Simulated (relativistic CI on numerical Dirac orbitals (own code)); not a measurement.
# Inner-shell lines of Tl58+

Method of calculation: Dirac-Coulomb-Breit CI, KLI orbitals optimised for each configuration, QED by a radiative potential, unscaled Slater integrals (own radial code, finite nucleus).

Configurations in the expansion (outside the closed core 2s2 2p6 3s2 3p6): 1s²3d⁵, 1s3d⁵4p. Levels of other configurations are missing.

The table holds the strongest lines. The upper levels have an inner-shell vacancy. Auger decay, open to those above the ionisation limit, is not computed, and radiative decays to configurations outside the model are missing too. Absolute energies can be off by a few tenths of a per cent, so close lines can change order. LS names give the leading component, which can be well under half, for lower levels too. Brackets number the levels in order of energy.

| λ (Å) | Upper | Lower | A (s⁻¹) | gA (s⁻¹) |
| --- | --- | --- | --- | --- |
| 0.144303 | 1s3d⁵4p ⁴H°13/2 [46] | 1s²3d⁵ ²H11/2 [4] | 1.10e+15 | 1.54e+16 |
| 0.144294 | 1s3d⁵4p ²K°15/2 [93] | 1s²3d⁵ ²I13/2 [15] | 1.10e+15 | 1.76e+16 |
| 0.14428 | 1s3d⁵4p ²I°13/2 [216] | 1s²3d⁵ ²H11/2 [30] | 1.11e+15 | 1.55e+16 |
| 0.143975 | 1s3d⁵4p ⁴D°7/2 [81] | 1s²3d⁵ ²D5/2 [1] | 2.36e+15 | 1.89e+16 |
| 0.143967 | 1s3d⁵4p ⁶P°7/2 [154] | 1s²3d⁵ ⁶S5/2 [2] | 2.34e+15 | 1.87e+16 |
| 0.143965 | 1s3d⁵4p ⁴F°9/2 [172] | 1s²3d⁵ ⁴G7/2 [3] | 1.86e+15 | 1.86e+16 |
| 0.143964 | 1s3d⁵4p ²G°9/2 [205] | 1s²3d⁵ ²F7/2 [8] | 2.26e+15 | 2.26e+16 |
| 0.143963 | 1s3d⁵4p ⁴H°13/2 [175] | 1s²3d⁵ ²H11/2 [4] | 1.49e+15 | 2.08e+16 |
| 0.143963 | 1s3d⁵4p ⁴G°11/2 [188] | 1s²3d⁵ ²G9/2 [6] | 1.83e+15 | 2.19e+16 |
| 0.143962 | 1s3d⁵4p ²G°9/2 [189] | 1s²3d⁵ ²G9/2 [6] | 1.67e+15 | 1.67e+16 |
| 0.143961 | 1s3d⁵4p ²H°11/2 [179] | 1s²3d⁵ ²H11/2 [4] | 1.54e+15 | 1.85e+16 |
| 0.143959 | 1s3d⁵4p ²G°7/2 [207] | 1s²3d⁵ ²F7/2 [8] | 2.00e+15 | 1.60e+16 |
| 0.143958 | 1s3d⁵4p ⁶P°7/2 [255] | 1s²3d⁵ ⁶S5/2 [11] | 2.35e+15 | 1.88e+16 |
| 0.143958 | 1s3d⁵4p ⁴F°9/2 [271] | 1s²3d⁵ ⁴D7/2 [13] | 1.79e+15 | 1.79e+16 |
| 0.143955 | 1s3d⁵4p ⁴G°11/2 [274] | 1s²3d⁵ ⁴G11/2 [12] | 1.45e+15 | 1.74e+16 |
| 0.143954 | 1s3d⁵4p ⁴H°11/2 [284] | 1s²3d⁵ ⁴G9/2 [14] | 1.48e+15 | 1.78e+16 |
| 0.143954 | 1s3d⁵4p ⁴H°13/2 [278] | 1s²3d⁵ ⁴G11/2 [12] | 2.00e+15 | 2.80e+16 |
| 0.143953 | 1s3d⁵4p ⁴G°11/2 [320] | 1s²3d⁵ ²H9/2 [19] | 2.13e+15 | 2.56e+16 |
| 0.143953 | 1s3d⁵4p ²K°15/2 [291] | 1s²3d⁵ ²I13/2 [15] | 2.09e+15 | 3.35e+16 |
| 0.143952 | 1s3d⁵4p ²I°13/2 [294] | 1s²3d⁵ ²I13/2 [15] | 1.89e+15 | 2.65e+16 |
| 0.143952 | 1s3d⁵4p ²H°11/2 [358] | 1s²3d⁵ ²G9/2 [25] | 2.16e+15 | 2.60e+16 |
| 0.143952 | 1s3d⁵4p ²H°9/2 [323] | 1s²3d⁵ ²H9/2 [19] | 1.83e+15 | 1.83e+16 |
| 0.143951 | 1s3d⁵4p ²G°9/2 [349] | 1s²3d⁵ ²G7/2 [23] | 2.10e+15 | 2.10e+16 |
| 0.143951 | 1s3d⁵4p ²F°7/2 [377] | 1s²3d⁵ ²D5/2 [27] | 2.28e+15 | 1.83e+16 |
| 0.143951 | 1s3d⁵4p ²G°9/2 [359] | 1s²3d⁵ ²G9/2 [25] | 1.84e+15 | 1.84e+16 |
| 0.143951 | 1s3d⁵4p ²F°7/2 [360] | 1s²3d⁵ ²G9/2 [25] | 2.08e+15 | 1.66e+16 |
| 0.143951 | 1s3d⁵4p ²H°9/2 [334] | 1s²3d⁵ ²G7/2 [20] | 1.92e+15 | 1.92e+16 |
| 0.143948 | 1s3d⁵4p ²G°9/2 [396] | 1s²3d⁵ ²F7/2 [29] | 2.04e+15 | 2.04e+16 |
| 0.143947 | 1s3d⁵4p ⁴D°7/2 [385] | 1s²3d⁵ ⁴P5/2 [28] | 2.31e+15 | 1.85e+16 |
| 0.143945 | 1s3d⁵4p ²H°11/2 [403] | 1s²3d⁵ ²H11/2 [30] | 1.72e+15 | 2.07e+16 |
| 0.143944 | 1s3d⁵4p ²H°11/2 [417] | 1s²3d⁵ ²G9/2 [32] | 1.97e+15 | 2.36e+16 |
| 0.143942 | 1s3d⁵4p ²I°13/2 [406] | 1s²3d⁵ ²H11/2 [30] | 1.71e+15 | 2.39e+16 |
| 0.143941 | 1s3d⁵4p ²H°9/2 [408] | 1s²3d⁵ ²H11/2 [30] | 1.52e+15 | 1.52e+16 |
| 0.143938 | 1s3d⁵4p ²G°9/2 [423] | 1s²3d⁵ ²G9/2 [32] | 1.76e+15 | 1.76e+16 |
| 0.143938 | 1s3d⁵4p ²H°9/2 [435] | 1s²3d⁵ ²G7/2 [34] | 1.98e+15 | 1.98e+16 |

Cost: the calculation behind this took 1 s on one thread (processor not recorded).
